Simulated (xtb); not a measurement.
xtb input:

```bash
xtb mol.xyz --gfn 1 --sp --chrg 0 --uhf 1
```
mol.xyz:
```
1

Ga     0.00000000     0.00000000     0.00000000
```

Problem. What final total energy does it print?

Solution. -1.15596 Eh (GFN1-xTB).
